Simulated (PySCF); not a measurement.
Ranking problems on computed properties.

Each SMILES stands for a single optimised conformer of the isolated species, non-relativistic unless stated. Electronic properties by PySCF.

Dipoles, sizes and rotational constants follow the conformer. The torsions of the flexible species, by atom-mapped SMILES:
- `[CH3:1][O:2][C:3]([CH3:4])([CH3:5])[CH2:6][Cl:7]`: C1–O2–C3–C4 51°, O2–C3–C6–Cl7 -174°
- `[CH2:1]=[CH:2][C@@:3]([F:4])([CH2:5][C:6]([F:7])([F:8])[F:9])[C:10](=[O:11])[F:12]`: C1–C2–C3–F4 0°, C2–C3–C5–C6 -47°, C3–C5–C6–F7 -49°, C2–C3–C10–O11 108°
- `[SiH3:1][CH:2]([SiH3:3])[SiH2:4][Cl:5]`: Si1–C2–Si4–Cl5 60°
- `[O:1]=[C:2]([OH:3])[c:4]1[cH:5][cH:6][cH:7][c:8]([F:9])[cH:10]1`: O1–C2–C4–C5 0°, H–O3–C2–O1 0°
- `[CH2:1]=[CH:2][CH2:3][CH:4]1[CH:5]=[CH:6][CH:7]=[CH:8]1`: C1–C2–C3–C4 -120°, C2–C3–C4–C5 69°
- `[CH3:1][CH2:2][NH:3][C:4](=[S:5])[C:6]#[C:7][CH:8]1[CH2:9][CH2:10]1`: C1–C2–N3–C4 -82°, C2–N3–C4–S5 174°
- `[CH3:1][O:2][C:3](=[O:4])[c:5]1[p:6][cH:7][p:8][cH:9][p:10]1`: C1–O2–C3–O4 -1°, O2–C3–C5–P6 -1°

The conformers of `C[C@@H]1CC(=O)CO1` and `C#C[C@@H]1C=C[C@@H](C)C1` aren't listed.

Question: Rank by smallest rotational constant, highest first (GFN2-xTB).
A. `[SiH3]C([SiH3])[SiH2]Cl`
B. `C([C@@](F)(CC(F)(F)F)C(=O)F)=C`
C. `CC1=C[P@@H]1=O`
D. `c1cc(cc(c1)C(O)=O)F`
E. `COC(C)(C)CCl`

Answer: C (2.434 GHz), E (1.224 GHz), A (0.824 GHz), D (0.696 GHz), B (0.592 GHz).

Q: Give the two extremes of that set in cm⁻¹.

A: `C=C[C@@](F)(CC(F)(F)F)C(=O)F`: 0.0197 cm⁻¹; `CC1=C[P@@H]1=O`: 0.0812 cm⁻¹.

Question: Rank by electronic spatial extent ⟨r²⟩ about the centre of nuclear charge, lowest first (B3LYP/def2-SVPD at GFN2-xTB geometries).
A. `CC1=C[P@@H]1=O`
B. `COC(C)(C)CCl`
C. `[SiH3]C([SiH3])([SiH3])Cl`
D. `[SiH3]C([SiH2]Cl)[SiH3]`
E. `C=CCC1C=CC=C1`

Answer: A (538 bohr²), B (1072 bohr²), E (1094 bohr²), C (1133 bohr²), D (1387 bohr²).

Q: By how much do the two ends of that ranking differ?

A: By 849 bohr², between `[SiH3]C([SiH3])[SiH2]Cl` and `CC1=C[P@@H]1=O`.

Question: Rank by HOMO–LUMO gap, highest first (B3LYP/def2-SVPD at GFN2-xTB geometries).
A. `C=CCC1C=CC=C1`
B. `[SiH3]C([SiH3])[SiH2]Cl`
C. `CC1=C[P@@H]1=O`
D. `C#C[C@@H]1C=C[C@@H](C)C1`
E. `CC(C)(CCl)OC`
F. `C[C@@H]1CC(=O)CO1`
G. `[SiH3]C([SiH3])([SiH3])Cl`

Answer: B (8.02 eV), E (7.55 eV), G (7.13 eV), D (6.94 eV), C (6.22 eV), F (5.91 eV), A (5.28 eV).

Q: Give the two extremes of that set in kcal/mol.

A: `C=CCC1C=CC=C1`: 122 kcal/mol; `[SiH3]C([SiH3])[SiH2]Cl`: 185 kcal/mol.

Question: Rank by lowest singlet excitation, lowest first (TDDFT B3LYP/def2-SVPD at GFN2-xTB geometries).
A. `COC(C)(C)CCl`
B. `O=[P@H]1C=C1C`
C. `C=CCC1C=CC=C1`
D. `[SiH2](Cl)C([SiH3])[SiH3]`
E. `C1C(=O)C[C@@H](C)O1`

Answer: E (4.21 eV), C (4.86 eV), B (4.97 eV), A (6.58 eV), D (7.03 eV).

Question: Rank by dipole moment, highest first (PBE0/pcSseg-1 at GFN2-xTB geometries).
A. `COC(=O)C1=PC=PC=P1`
B. `C=C[C@@](F)(CC(F)(F)F)C(=O)F`
C. `O=C(O)c1cccc(F)c1`
D. `CCNC(=S)C#CC1CC1`

Answer: D (5.63 D), A (1.79 D), B (1.50 D), C (0.49 D).

Question: Rank by lowest triplet excitation (Tamm–Dancoff), lowest first (TDA B3LYP/def2-SVPD at GFN2-xTB geometries).
A. `C=CCC1C=CC=C1`
B. `[SiH3]C([SiH3])[SiH2]Cl`
C. `COC(C)(C)CCl`
D. `CC1=C[P@@H]1=O`
E. `[SiH3]C([SiH3])([SiH3])Cl`
F. `C#C[C@@H]1C=C[C@@H](C)C1`

Answer: A (3.06 eV), F (4.42 eV), D (4.53 eV), E (5.37 eV), C (6.28 eV), B (6.75 eV).

Wall-clock times: TDDFT B3LYP/def2-SVPD (7 runs, 10 to 18 atoms), 30 s to 1.7 min each; PBE0/pcSseg-1 NMR shielding (4 runs, 15 to 21 atoms), 30 s to 1.9 min each. They ran on one thread of various Arm Neoverse processors (where recorded). The times give a sense of scale, and aren't a controlled comparison. Some hosts were shared with other jobs.
